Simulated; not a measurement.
Results of a calculation; reference values are marked as such.
The uranium ion U+, 91 electrons, occupied as [Rn] 5f1 6d2 7s2 (not the ground configuration). Code: a radial shooting solver on a logarithmic mesh with Libxc functionals. Model: Dirac Kohn-Sham, BLYP, spin-unpolarised, spherical densities, point nucleus; open shells fill j = l - 1/2 first.

Spin-orbit splittings of the eigenvalues, e(l+1/2) - e(l-1/2), with zeta = 2 splitting/(2l+1) and mean radii in bohr:

shell  occ.  splitting (eV)  zeta (eV)  <r> j=l-1/2  <r> j=l+1/2
2p        6            3831       2554      0.04576      0.05599
3p        6           882.6      588.4       0.1382       0.1566
3d       10               ?          ?       0.1351       0.1405
4p        6           230.2      153.4       0.3183       0.3549
4d       10           42.30      16.92       0.3517       0.3626
4f       14           11.02      3.149       0.3520       0.3574
5p        6           54.72      36.48       0.6937       0.7719
5d       10           8.193      3.277       0.8623       0.8894
5f        1           1.003     0.2865        1.313        1.341
6p        6           9.919      6.613        1.594        1.806
6d        2          0.8155     0.3262        2.562        2.676

Estimate the 3d splitting.

Answer. 178.9 eV (zeta = 71.58 eV).

The run behind this took 0.28 s of wall time on one thread (processor not recorded).
